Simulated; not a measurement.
Species: Sg2+. Configuration: [Rn] 5f14 7s1 7p3 (not the ground configuration).

Method: scalar-relativistic Kohn-Sham, PBE, spin-polarised, spherical densities, finite nucleus; open shells are filled with parallel spins first (spin-orbit coupling, left out, can overturn this in heavy ions); Fermi nuclear charge, rms radius 5.97 fm (estimated from 0.836 A^(1/3) + 0.57 fm); computed with a radial shooting solver on a logarithmic mesh with Libxc functionals.

Energy parts (eV):
part                       energy
total                 -1100770.35
kinetic                1394522.83
electron-nucleus      -2874838.83
Hartree                 396231.30
exchange-correlation    -16685.64

Orbitals (lengths in bohr, moments of r in powers of bohr):
| orbital | occ. | eigenvalue (eV) | <r^4> | <1/r> | <r^2> |
|---|---|---|---|---|---|
| 1s up | 1 | -165730.4 | 8.798e-08 | 163.2 | 0.0001702 |
| 1s down | 1 | -165730.4 | 8.798e-08 | 163.2 | 0.0001702 |
| 2s up | 1 | -32874.76 | 0.00001112 | 38.56 | 0.002493 |
| 2s down | 1 | -32874.73 | 0.00001112 | 38.56 | 0.002493 |
| 2p up | 3 | -25632.43 | 0.00001216 | 29.09 | 0.002455 |
| 2p down | 3 | -25632.40 | 0.00001216 | 29.09 | 0.002455 |
| 3s up | 1 | -8688.150 | 0.0003926 | 13.93 | 0.01609 |
| 3s down | 1 | -8688.123 | 0.0003926 | 13.93 | 0.01609 |
| 3p up | 3 | -6737.884 | 0.0005379 | 11.35 | 0.01853 |
| 3p down | 3 | -6737.856 | 0.0005379 | 11.35 | 0.01853 |
| 3d up | 5 | -5409.725 | 0.0004271 | 10.31 | 0.01569 |
| 3d down | 5 | -5409.698 | 0.0004271 | 10.31 | 0.01569 |
| 4s up | 1 | -2418.157 | 0.007439 | 6.108 | 0.07227 |
| 4s down | 1 | -2418.115 | 0.007438 | 6.108 | 0.07227 |
| 4p up | 3 | -1785.323 | 0.01138 | 5.115 | 0.08872 |
| 4p down | 3 | -1785.278 | 0.01138 | 5.115 | 0.08871 |
| 4d up | 5 | -1279.143 | 0.01387 | 4.597 | 0.09568 |
| 4d down | 5 | -1279.095 | 0.01387 | 4.597 | 0.09567 |
| 4f up | 7 | -787.6739 | 0.01322 | 4.250 | 0.08818 |
| 4f down | 7 | -787.6277 | 0.01322 | 4.250 | 0.08818 |
| 5s up | 1 | -608.6044 | 0.1138 | 2.864 | 0.2862 |
| 5s down | 1 | -608.5241 | 0.1138 | 2.864 | 0.2862 |
| 5p up | 3 | -401.8768 | 0.2007 | 2.389 | 0.3768 |
| 5p down | 3 | -401.8010 | 0.2006 | 2.389 | 0.3767 |
| 5d up | 5 | -223.1547 | 0.3658 | 2.022 | 0.4966 |
| 5d down | 5 | -223.0520 | 0.3654 | 2.023 | 0.4963 |
| 5f up | 7 | -59.5109 | 1.343 | 1.528 | 0.8632 |
| 5f down | 7 | -59.3174 | 1.320 | 1.530 | 0.8589 |
| 6s up | 1 | -120.3220 | 2.335 | 1.251 | 1.286 |
| 6s down | 1 | -120.0183 | 2.322 | 1.252 | 1.283 |
| 6p up | 3 | -69.0237 | 5.846 | 0.9721 | 2.002 |
| 6p down | 3 | -68.5782 | 5.685 | 0.9758 | 1.982 |
| 7s up | 1 | -28.2745 | 67.66 | 0.5044 | 6.954 |
| 7s down | 0 | -25.9553 | 60.02 | 0.5236 | 6.550 |
| 7p up | 3 | -18.0351 | 176.0 | 0.3942 | 11.19 |

The highest occupied level is 7p up at -18.035 eV. The configuration is held as typed, so some empty levels lie below it. Summed over all electrons, <r^2> = 78.09 bohr^2, which gives a Langevin (diamagnetic) susceptibility term of -61.8 x 10^-6 cm^3/mol. The spin density at the nucleus is 1122 e/bohr^3 (1s 1, 2s 2, 3s 2, 4s 0, 5s 2, 6s -11, 7s 1125).

Run time: the calculation behind this needed 0.47 s of wall time on one thread (processor not recorded).
